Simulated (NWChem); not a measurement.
|  | SMILES | formula | geometry optimised at |
|---|---|---|---|
| A | [Cl][In] | InCl, singlet | PBE0/def2-SVP |
| B | Cl[Si]Cl | SiCl2, singlet | PBE0-D3(BJ)/def2-TZVP |
| C | [Ge]=[Te] | GeTe, singlet | PBE-D3(BJ)/def2-SVP |
| D | [CH3][Al]([Cl])[CH3] | C2H6AlCl | B3LYP/6-31G* (spherical d) |

### Question
Rank by dipole moment, lowest first, as NWChem gives it at PBE/def2-SVP; def2 core potentials past Kr.

### Answer
B (0.63 D), C (1.02 D), D (2.00 D), A (2.89 D)
